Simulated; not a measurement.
Molecular dynamics of BCl2FH5NO

Input file:

```yaml
crystal:
  periodic: [false, false, false]
  atoms:
    - { symbol: B, position_ang: [0.176956, -0.842297, -0.139155] }
    - { symbol: O, position_ang: [1.061565, 0.085457, -0.749675] }
    - { symbol: Cl, position_ang: [-0.763878, -1.866829, -1.362789] }
    - { symbol: Cl, position_ang: [0.997162, -1.887572, 1.15264] }
    - { symbol: H, position_ang: [-0.691938, 1.055815, 0.507157] }
    - { symbol: "N", position_ang: [-0.912486, 0.061218, 0.631642] }
    - { symbol: H, position_ang: [0.793918, 1.641347, -0.523065] }
    - { symbol: F, position_ang: [0.319466, 2.377641, -0.166839] }
    - { symbol: H, position_ang: [1.764213, -0.342421, -1.23351] }
    - { symbol: H, position_ang: [-0.906032, -0.159222, 1.621524] }
    - { symbol: H, position_ang: [-1.838746, -0.123138, 0.262171] }
basis:
  gaussian: { orbitals: def2-SVP }
hamiltonian:
  xc: { name: BHLYP }
md:
  timestep: 0.5
  n_steps: 200
  ensemble: nve
  temperature: 100.0
  initial_velocities: maxwell_boltzmann
  seed: 10865
```

Command:

```bash
$ dft run input.yaml --threads 2 --pin off --max-ram 3072MiB --backend cpu --events-out ev --progress --plain --runs-dir out
```

It starts at the highest image of a converged band, a first-order saddle point between two minima.

Output, in part (one step line in 3, the closing report, with atoms numbered from 0):

```
md step     0: t =     0.00 fs  T =   100.0 K  F+E_penalty+E_count = -32045.64898424 eV  E_kin = 0.116334 eV  conserved = -32045.53265024 eV  (27 SCF iters)
md step     3: t =     1.50 fs  T =    76.4 K  F+E_penalty+E_count = -32045.62090925 eV  E_kin = 0.088917 eV  conserved = -32045.53199214 eV  (25 SCF iters)
md step     6: t =     3.00 fs  T =    62.6 K  F+E_penalty+E_count = -32045.60471652 eV  E_kin = 0.072776 eV  conserved = -32045.53194006 eV  (25 SCF iters)
md step     9: t =     4.50 fs  T =    64.6 K  F+E_penalty+E_count = -32045.60768125 eV  E_kin = 0.075153 eV  conserved = -32045.53252838 eV  (32 SCF iters)
md step    12: t =     6.00 fs  T =    36.7 K  F+E_penalty+E_count = -32045.57455199 eV  E_kin = 0.042721 eV  conserved = -32045.53183109 eV  (25 SCF iters)
md step    15: t =     7.50 fs  T =    35.1 K  F+E_penalty+E_count = -32045.57289005 eV  E_kin = 0.040889 eV  conserved = -32045.53200075 eV  (24 SCF iters)
md step    18: t =     9.00 fs  T =    48.9 K  F+E_penalty+E_count = -32045.58932242 eV  E_kin = 0.056903 eV  conserved = -32045.53241912 eV  (25 SCF iters)
md step    21: t =    10.50 fs  T =    40.3 K  F+E_penalty+E_count = -32045.57882837 eV  E_kin = 0.046936 eV  conserved = -32045.53189252 eV  (25 SCF iters)
md step    24: t =    12.00 fs  T =    51.5 K  F+E_penalty+E_count = -32045.59200721 eV  E_kin = 0.059874 eV  conserved = -32045.53213347 eV  (25 SCF iters)
md step    27: t =    13.50 fs  T =    62.4 K  F+E_penalty+E_count = -32045.60495282 eV  E_kin = 0.072580 eV  conserved = -32045.53237286 eV  (32 SCF iters)
md step    30: t =    15.00 fs  T =    53.7 K  F+E_penalty+E_count = -32045.59438172 eV  E_kin = 0.062434 eV  conserved = -32045.53194768 eV  (25 SCF iters)
md step    33: t =    16.50 fs  T =    56.6 K  F+E_penalty+E_count = -32045.59807776 eV  E_kin = 0.065818 eV  conserved = -32045.53225993 eV  (25 SCF iters)
md step    36: t =    18.00 fs  T =    50.6 K  F+E_penalty+E_count = -32045.59106592 eV  E_kin = 0.058921 eV  conserved = -32045.53214447 eV  (25 SCF iters)
md step    39: t =    19.50 fs  T =    43.3 K  F+E_penalty+E_count = -32045.58235436 eV  E_kin = 0.050319 eV  conserved = -32045.53203519 eV  (25 SCF iters)
md step    42: t =    21.00 fs  T =    42.6 K  F+E_penalty+E_count = -32045.58189055 eV  E_kin = 0.049596 eV  conserved = -32045.53229477 eV  (28 SCF iters)
md step    45: t =    22.50 fs  T =    32.1 K  F+E_penalty+E_count = -32045.56926158 eV  E_kin = 0.037303 eV  conserved = -32045.53195834 eV  (25 SCF iters)
md step    48: t =    24.00 fs  T =    35.6 K  F+E_penalty+E_count = -32045.57358034 eV  E_kin = 0.041365 eV  conserved = -32045.53221551 eV  (25 SCF iters)
md step    51: t =    25.50 fs  T =    35.7 K  F+E_penalty+E_count = -32045.57371794 eV  E_kin = 0.041551 eV  conserved = -32045.53216706 eV  (25 SCF iters)
md step    54: t =    27.00 fs  T =    34.2 K  F+E_penalty+E_count = -32045.57170750 eV  E_kin = 0.039760 eV  conserved = -32045.53194732 eV  (24 SCF iters)
md step    57: t =    28.50 fs  T =    47.9 K  F+E_penalty+E_count = -32045.58804885 eV  E_kin = 0.055709 eV  conserved = -32045.53234021 eV  (25 SCF iters)
md step    60: t =    30.00 fs  T =    44.2 K  F+E_penalty+E_count = -32045.58353731 eV  E_kin = 0.051394 eV  conserved = -32045.53214298 eV  (25 SCF iters)
md step    63: t =    31.50 fs  T =    40.5 K  F+E_penalty+E_count = -32045.57912152 eV  E_kin = 0.047142 eV  conserved = -32045.53197925 eV  (25 SCF iters)
md step    66: t =    33.00 fs  T =    47.9 K  F+E_penalty+E_count = -32045.58812558 eV  E_kin = 0.055738 eV  conserved = -32045.53238795 eV  (25 SCF iters)
md step    69: t =    34.50 fs  T =    36.7 K  F+E_penalty+E_count = -32045.57455502 eV  E_kin = 0.042650 eV  conserved = -32045.53190495 eV  (25 SCF iters)
md step    72: t =    36.00 fs  T =    45.2 K  F+E_penalty+E_count = -32045.58464816 eV  E_kin = 0.052637 eV  conserved = -32045.53201157 eV  (25 SCF iters)
md step    75: t =    37.50 fs  T =    63.9 K  F+E_penalty+E_count = -32045.60673457 eV  E_kin = 0.074299 eV  conserved = -32045.53243514 eV  (32 SCF iters)
md step    78: t =    39.00 fs  T =    59.6 K  F+E_penalty+E_count = -32045.60118109 eV  E_kin = 0.069287 eV  conserved = -32045.53189377 eV  (25 SCF iters)
md step    81: t =    40.50 fs  T =    71.5 K  F+E_penalty+E_count = -32045.61548097 eV  E_kin = 0.083171 eV  conserved = -32045.53231031 eV  (25 SCF iters)
md step    84: t =    42.00 fs  T =    69.2 K  F+E_penalty+E_count = -32045.61284402 eV  E_kin = 0.080514 eV  conserved = -32045.53232990 eV  (32 SCF iters)
md step    87: t =    43.50 fs  T =    49.5 K  F+E_penalty+E_count = -32045.58944276 eV  E_kin = 0.057594 eV  conserved = -32045.53184924 eV  (25 SCF iters)
md step    90: t =    45.00 fs  T =    53.5 K  F+E_penalty+E_count = -32045.59458127 eV  E_kin = 0.062295 eV  conserved = -32045.53228583 eV  (25 SCF iters)
md step    93: t =    46.50 fs  T =    45.9 K  F+E_penalty+E_count = -32045.58561207 eV  E_kin = 0.053397 eV  conserved = -32045.53221498 eV  (25 SCF iters)
md step    96: t =    48.00 fs  T =    36.1 K  F+E_penalty+E_count = -32045.57381883 eV  E_kin = 0.042019 eV  conserved = -32045.53179968 eV  (24 SCF iters)
md step    99: t =    49.50 fs  T =    53.9 K  F+E_penalty+E_count = -32045.59513878 eV  E_kin = 0.062694 eV  conserved = -32045.53244524 eV  (25 SCF iters)
md step   102: t =    51.00 fs  T =    49.8 K  F+E_penalty+E_count = -32045.58995026 eV  E_kin = 0.057914 eV  conserved = -32045.53203659 eV  (25 SCF iters)
md step   105: t =    52.50 fs  T =    53.4 K  F+E_penalty+E_count = -32045.59407673 eV  E_kin = 0.062137 eV  conserved = -32045.53193995 eV  (25 SCF iters)
md step   108: t =    54.00 fs  T =    73.0 K  F+E_penalty+E_count = -32045.61736488 eV  E_kin = 0.084925 eV  conserved = -32045.53244018 eV  (28 SCF iters)
md step   111: t =    55.50 fs  T =    69.0 K  F+E_penalty+E_count = -32045.61225840 eV  E_kin = 0.080264 eV  conserved = -32045.53199441 eV  (33 SCF iters)
md step   114: t =    57.00 fs  T =    72.7 K  F+E_penalty+E_count = -32045.61672002 eV  E_kin = 0.084518 eV  conserved = -32045.53220217 eV  (25 SCF iters)
md step   117: t =    58.50 fs  T =    70.7 K  F+E_penalty+E_count = -32045.61461258 eV  E_kin = 0.082296 eV  conserved = -32045.53231704 eV  (32 SCF iters)
md step   120: t =    60.00 fs  T =    51.5 K  F+E_penalty+E_count = -32045.59194624 eV  E_kin = 0.059970 eV  conserved = -32045.53197607 eV  (25 SCF iters)
md step   123: t =    61.50 fs  T =    44.1 K  F+E_penalty+E_count = -32045.58347164 eV  E_kin = 0.051291 eV  conserved = -32045.53218062 eV  (25 SCF iters)
md step   126: t =    63.00 fs  T =    33.4 K  F+E_penalty+E_count = -32045.57100779 eV  E_kin = 0.038881 eV  conserved = -32045.53212652 eV  (25 SCF iters)
md step   129: t =    64.50 fs  T =    27.5 K  F+E_penalty+E_count = -32045.56393174 eV  E_kin = 0.032016 eV  conserved = -32045.53191612 eV  (28 SCF iters)
md step   132: t =    66.00 fs  T =    39.9 K  F+E_penalty+E_count = -32045.57876691 eV  E_kin = 0.046440 eV  conserved = -32045.53232713 eV  (25 SCF iters)
md step   135: t =    67.50 fs  T =    40.7 K  F+E_penalty+E_count = -32045.57934867 eV  E_kin = 0.047372 eV  conserved = -32045.53197638 eV  (25 SCF iters)
md step   138: t =    69.00 fs  T =    53.5 K  F+E_penalty+E_count = -32045.59438849 eV  E_kin = 0.062230 eV  conserved = -32045.53215838 eV  (25 SCF iters)
md step   141: t =    70.50 fs  T =    62.2 K  F+E_penalty+E_count = -32045.60472869 eV  E_kin = 0.072316 eV  conserved = -32045.53241268 eV  (32 SCF iters)
md step   144: t =    72.00 fs  T =    48.4 K  F+E_penalty+E_count = -32045.58815136 eV  E_kin = 0.056275 eV  conserved = -32045.53187648 eV  (24 SCF iters)
md step   147: t =    73.50 fs  T =    54.4 K  F+E_penalty+E_count = -32045.59554805 eV  E_kin = 0.063285 eV  conserved = -32045.53226344 eV  (25 SCF iters)
md step   150: t =    75.00 fs  T =    51.5 K  F+E_penalty+E_count = -32045.59221727 eV  E_kin = 0.059935 eV  conserved = -32045.53228200 eV  (28 SCF iters)
md step   153: t =    76.50 fs  T =    38.2 K  F+E_penalty+E_count = -32045.57621207 eV  E_kin = 0.044424 eV  conserved = -32045.53178774 eV  (24 SCF iters)
md step   156: t =    78.00 fs  T =    53.5 K  F+E_penalty+E_count = -32045.59456791 eV  E_kin = 0.062196 eV  conserved = -32045.53237234 eV  (25 SCF iters)
md step   159: t =    79.50 fs  T =    50.4 K  F+E_penalty+E_count = -32045.59082243 eV  E_kin = 0.058624 eV  conserved = -32045.53219863 eV  (25 SCF iters)
md step   162: t =    81.00 fs  T =    42.6 K  F+E_penalty+E_count = -32045.58146933 eV  E_kin = 0.049587 eV  conserved = -32045.53188194 eV  (24 SCF iters)
md step   165: t =    82.50 fs  T =    54.9 K  F+E_penalty+E_count = -32045.59626069 eV  E_kin = 0.063850 eV  conserved = -32045.53241031 eV  (25 SCF iters)
md step   168: t =    84.00 fs  T =    45.7 K  F+E_penalty+E_count = -32045.58528513 eV  E_kin = 0.053217 eV  conserved = -32045.53206836 eV  (25 SCF iters)
md step   171: t =    85.50 fs  T =    42.8 K  F+E_penalty+E_count = -32045.58171331 eV  E_kin = 0.049767 eV  conserved = -32045.53194649 eV  (24 SCF iters)
md step   174: t =    87.00 fs  T =    55.4 K  F+E_penalty+E_count = -32045.59680914 eV  E_kin = 0.064392 eV  conserved = -32045.53241761 eV  (32 SCF iters)
md step   177: t =    88.50 fs  T =    47.7 K  F+E_penalty+E_count = -32045.58751836 eV  E_kin = 0.055542 eV  conserved = -32045.53197619 eV  (25 SCF iters)
md step   180: t =    90.00 fs  T =    50.5 K  F+E_penalty+E_count = -32045.59093972 eV  E_kin = 0.058771 eV  conserved = -32045.53216868 eV  (24 SCF iters)
md step   183: t =    91.50 fs  T =    53.5 K  F+E_penalty+E_count = -32045.59447358 eV  E_kin = 0.062287 eV  conserved = -32045.53218608 eV  (25 SCF iters)
md step   186: t =    93.00 fs  T =    52.2 K  F+E_penalty+E_count = -32045.59268349 eV  E_kin = 0.060681 eV  conserved = -32045.53200239 eV  (25 SCF iters)
md step   189: t =    94.50 fs  T =    62.0 K  F+E_penalty+E_count = -32045.60439048 eV  E_kin = 0.072159 eV  conserved = -32045.53223194 eV  (25 SCF iters)
md step   192: t =    96.00 fs  T =    64.3 K  F+E_penalty+E_count = -32045.60690901 eV  E_kin = 0.074755 eV  conserved = -32045.53215354 eV  (25 SCF iters)
md step   195: t =    97.50 fs  T =    66.0 K  F+E_penalty+E_count = -32045.60888023 eV  E_kin = 0.076791 eV  conserved = -32045.53208907 eV  (28 SCF iters)
md step   198: t =    99.00 fs  T =    67.0 K  F+E_penalty+E_count = -32045.61031980 eV  E_kin = 0.077892 eV  conserved = -32045.53242743 eV  (32 SCF iters)
md step   200: t =   100.00 fs  T =    52.1 K  F+E_penalty+E_count = -32045.59274828 eV  E_kin = 0.060660 eV  conserved = -32045.53208781 eV  (28 SCF iters)
Total energy: -32045.59289914 eV, -1177.6538177605 hartree
Atom 0 at     0.207937    -0.836380    -0.113039 Å, force    -0.312313    -0.352311     0.028140 eV/Å
Atom 1 at     1.081399     0.069144    -0.717142 Å, force     1.262237     0.461058    -0.566783 eV/Å
Atom 2 at    -0.757030    -1.810795    -1.349437 Å, force    -0.130107    -0.305210    -0.228520 eV/Å
Atom 3 at     0.997176    -1.944426     1.156513 Å, force    -0.094630     0.211417    -0.049639 eV/Å
Atom 4 at    -0.785152     1.080475     0.441931 Å, force     0.103218    -0.372219     0.025968 eV/Å
Atom 5 at    -0.893921     0.069737     0.630965 Å, force     0.156242    -0.005249     0.571329 eV/Å
Atom 6 at     0.773435     1.630355    -0.542597 Å, force    -0.476997     0.584495     0.244097 eV/Å
Atom 7 at     0.255986     2.385391    -0.240869 Å, force     0.465695    -0.684848    -0.262977 eV/Å
Atom 8 at     1.816954    -0.318295    -1.214875 Å, force    -0.681291     0.193515     0.462511 eV/Å
Atom 9 at    -0.835444    -0.110835     1.631350 Å, force     0.019660     0.216010    -0.107400 eV/Å
Atom 10 at    -1.798261    -0.249443     0.320946 Å, force    -0.311717     0.053342    -0.116726 eV/Å
Dipole moment:    -0.299598     0.377305     0.263277 e Å
```

All steps were run. The conserved energy stayed within 0.089 meV per atom of its start (net change 0.051 meV per atom), so the integration is sound. A run of 0.1 ps of so small a system gives no equilibrium averages. The orbitals stay closed-shell, which can raise the energy where a bond breaks towards radicals; this wasn't checked here.

The same pairs are bonded in the first frame and the last. Pairs count as bonded within 1.25 times the sum of covalent radii (0.12 Å more for H–H).

Last frame:

```xyz
11
Properties=species:S:1:pos:R:3
B 0.208 -0.836 -0.113
O 1.081 0.069 -0.717
Cl -0.757 -1.811 -1.349
Cl 0.997 -1.944 1.157
H -0.785 1.081 0.442
N -0.894 0.070 0.631
H 0.773 1.630 -0.543
F 0.256 2.385 -0.241
H 1.817 -0.318 -1.215
H -0.835 -0.111 1.631
H -1.798 -0.249 0.321
```

Run time: 10 min on 2 threads of AMD EPYC 7R13 Processor (Zen 3), on a shared host, peak memory 0.31 GiB.
